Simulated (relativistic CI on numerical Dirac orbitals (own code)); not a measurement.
# Energy levels of Sg54+

Calculated at this level of theory: Dirac-Coulomb-Breit CI, orbitals from a KLI potential per configuration, model QED, unscaled Slater integrals (own radial code, finite nucleus).

Configuration list (outside the closed core [Ar] 3d10): 4s2 4p6 4d10 4f6, 4s2 4p6 4d9 4f7, 4s2 4p6 4d10 4f5 5s, 4s2 4p5 4d10 4f7, 4s2 4p6 4d10 4f5 5p, 4s2 4p6 4d10 4f4 5s2, 4s 4p6 4d10 4f7, 4p6 4d10 4f8, 4s2 4p6 4d10 4f5 6s, 4s2 4p5 4d10 4f5 5s2, 4s2 4p6 4d10 4f5 7s. Levels of other configurations are missing.

The lowest level is 4s2 4p6 4d10 4f6 3P_0, with 46 % of that term; Hund's rules for 4s2 4p6 4d10 4f6 give 7F with J = 0, of which the calculation keeps J, while another term leads.

| No. | Configuration | Term | J | E (cm⁻¹) | % | Landé g |
| --- | --- | --- | --- | --- | --- | --- |
| 1 | 4s2 4p6 4d10 4f6 | 3P | 0 | 0 | 46 |  |
| 2 | 4s2 4p6 4d10 4f6 | 5D | 1 | 209011 | 54 | 1.492 |
| 3 | 4s2 4p6 4d10 4f6 | 3H | 6 | 284800 | 21 | 1.035 |
| 4 | 4s2 4p6 4d10 4f6 | 5D | 2 | 286600 | 23 | 1.220 |
| 5 | 4s2 4p6 4d10 4f6 | 3F | 3 | 316107 | 17 | 1.129 |
| 6 | 4s2 4p6 4d10 4f6 | 3G | 4 | 338169 | 15 | 1.098 |
| 7 | 4s2 4p6 4d10 4f6 | 3H | 5 | 342025 | 18 | 1.078 |
| 8 | 4s2 4p6 4d10 4f6 | 7F | 0 | 445713 | 54 |  |
| 9 | 4s2 4p6 4d10 4f6 | 5D | 2 | 457786 | 29 | 1.279 |
| 10 | 4s2 4p6 4d10 4f6 | 5G | 6 | 486224 | 28 | 1.082 |
| 11 | 4s2 4p6 4d10 4f6 | 7F | 3 | 493702 | 37 | 1.188 |
| 12 | 4s2 4p6 4d10 4f6 | 7F | 1 | 514262 | 27 | 1.099 |
| 13 | 4s2 4p6 4d10 4f6 | 3K | 7 | 514930 | 29 | 1.038 |
| 14 | 4s2 4p6 4d10 4f6 | 7F | 4 | 516787 | 32 | 1.140 |
| 15 | 4s2 4p6 4d10 4f6 | 7F | 5 | 523215 | 23 | 1.108 |
| 16 | 4s2 4p6 4d10 4f6 | 3M | 10 | 534688 | 33 | 1.032 |
| 17 | 4s2 4p6 4d10 4f6 | 3I | 5 | 537961 | 20 | 1.019 |
| 18 | 4s2 4p6 4d10 4f6 | 5D | 2 | 544339 | 25 | 1.065 |
| 19 | 4s2 4p6 4d10 4f6 | 3K | 8 | 546000 | 25 | 1.025 |
| 20 | 4s2 4p6 4d10 4f6 | 3F | 3 | 557736 | 22 | 1.026 |
| 21 | 4s2 4p6 4d10 4f6 | 5H | 4 | 560067 | 19 | 1.004 |
| 22 | 4s2 4p6 4d10 4f6 | 5G | 2 | 565593 | 26 | 1.079 |
| 23 | 4s2 4p6 4d10 4f6 | 3M | 9 | 568584 | 29 | 1.036 |
| 24 | 4s2 4p6 4d10 4f6 | 3H | 6 | 572519 | 21 | 1.044 |
| 25 | 4s2 4p6 4d10 4f6 | 3G | 4 | 576195 | 25 | 1.042 |
| 26 | 4s2 4p6 4d10 4f6 | 3H | 5 | 582694 | 27 | 1.067 |
| 27 | 4s2 4p6 4d10 4f6 | 5G | 3 | 584260 | 20 | 0.999 |
| 28 | 4s2 4p6 4d10 4f6 | 3I | 6 | 587523 | 30 | 1.053 |
| 29 | 4s2 4p6 4d10 4f6 | 3K | 7 | 593079 | 27 | 1.020 |
| 30 | 4s2 4p6 4d10 4f6 | 5I | 6 | 595906 | 19 | 1.057 |
| 31 | 4s2 4p6 4d10 4f6 | 3L | 8 | 596129 | 29 | 1.025 |
| 32 | 4s2 4p6 4d10 4f6 | 3H | 4 | 610182 | 27 | 0.955 |
| 33 | 4s2 4p6 4d10 4f6 | 3I | 7 | 628143 | 23 | 1.080 |
| 34 | 4s2 4p6 4d10 4f6 | 3H | 5 | 631867 | 27 | 1.021 |
| 35 | 4s2 4p6 4d10 4f6 | 5G | 2 | 636781 | 26 | 0.929 |
| 36 | 4s2 4p6 4d10 4f6 | 5D | 0 | 638666 | 53 |  |
| 37 | 4s2 4p6 4d10 4f6 | 3F | 3 | 640843 | 24 | 1.077 |
| 38 | 4s2 4p6 4d10 4f6 | 3K | 8 | 655609 | 39 | 1.088 |
| 39 | 4s2 4p6 4d10 4f6 | 3F | 4 | 657192 | 28 | 1.181 |
| 40 | 4s2 4p6 4d10 4f6 | 3F | 4 | 665484 | 33 | 1.117 |
| 41 | 4s2 4p6 4d10 4f6 | 3G | 5 | 670631 | 27 | 1.107 |
| 42 | 4s2 4p6 4d10 4f6 | 3K | 6 | 681590 | 25 | 1.008 |
| 43 | 4s2 4p6 4d10 4f6 | 3P | 1 | 693007 | 34 | 1.118 |
| 44 | 4s2 4p6 4d10 4f6 | 3F | 2 | 705297 | 27 | 1.002 |
| 45 | 4s2 4p6 4d10 4f6 | 3F | 3 | 720176 | 23 | 1.187 |
| 46 | 4s2 4p6 4d10 4f6 | 7F | 1 | 722417 | 32 | 1.042 |
| 47 | 4s2 4p6 4d10 4f6 | 7F | 6 | 723627 | 28 | 1.105 |
| 48 | 4s2 4p6 4d10 4f6 | 3D | 3 | 735140 | 27 | 1.085 |
| 49 | 4s2 4p6 4d10 4f6 | 7F | 4 | 738685 | 30 | 1.146 |
| 50 | 4s2 4p6 4d10 4f6 | 7F | 5 | 744179 | 34 | 1.133 |
| 51 | 4s2 4p6 4d10 4f6 | 3H | 4 | 748983 | 43 | 0.944 |
| 52 | 4s2 4p6 4d10 4f6 | 3O | 10 | 754239 | 40 | 1.046 |
| 53 | 4s2 4p6 4d10 4f6 | 5L | 7 | 755249 | 33 | 1.077 |
| 54 | 4s2 4p6 4d10 4f6 | 7F | 2 | 756219 | 22 | 1.041 |
| 55 | 4s2 4p6 4d10 4f6 | 5L | 8 | 763274 | 45 | 1.035 |
| 56 | 4s2 4p6 4d10 4f6 | 5L | 9 | 766275 | 46 | 1.050 |
| 57 | 4s2 4p6 4d10 4f6 | 5D | 3 | 773348 | 31 | 1.021 |
| 58 | 4s2 4p6 4d10 4f6 | 3O | 11 | 778020 | 62 | 1.030 |
| 59 | 4s2 4p6 4d10 4f6 | 5G | 6 | 780224 | 26 | 1.138 |
| 60 | 4s2 4p6 4d10 4f6 | 1Q | 12 | 783692 | 50 | 1.032 |
| 61 | 4s2 4p6 4d10 4f6 | 5I | 4 | 784631 | 28 | 1.013 |
| 62 | 4s2 4p6 4d10 4f6 | 3I | 5 | 785407 | 25 | 1.050 |
| 63 | 4s2 4p6 4d10 4f6 | 5H | 6 | 786370 | 18 | 1.057 |
| 64 | 4s2 4p6 4d10 4f6 | 5H | 5 | 787707 | 30 | 1.093 |
| 65 | 4s2 4p6 4d10 4f6 | 3F | 2 | 787862 | 29 | 1.004 |
| 66 | 4s2 4p6 4d10 4f6 | 3P | 0 | 794140 | 38 |  |
| 67 | 4s2 4p6 4d10 4f6 | 3M | 8 | 795578 | 32 | 1.053 |
| 68 | 4s2 4p6 4d10 4f6 | 3K | 7 | 797092 | 41 | 1.061 |
| 69 | 4s2 4p6 4d10 4f6 | 5K | 9 | 798665 | 31 | 1.054 |
| 70 | 4s2 4p6 4d10 4f6 | 5P | 1 | 799960 | 36 | 1.406 |

Energies count from the lowest computed level.

The mean weight of the leading LS term, summed over parents, in these 70 levels is 30 %, and that of the leading jj configuration (from the same eigenvectors) 90 %, so jj coupling describes them better and the LS labels are nominal.

At this charge energies of transitions that change n are usually good to better than 1 %, and those within a shell (Δn = 0) to a few per cent.

LS names give the leading component of a level, which can be under half, so a name can repeat, a term be missing and a line seem to break the LS rules.

The calculation behind this took 24 s of wall time on one thread (processor not recorded).
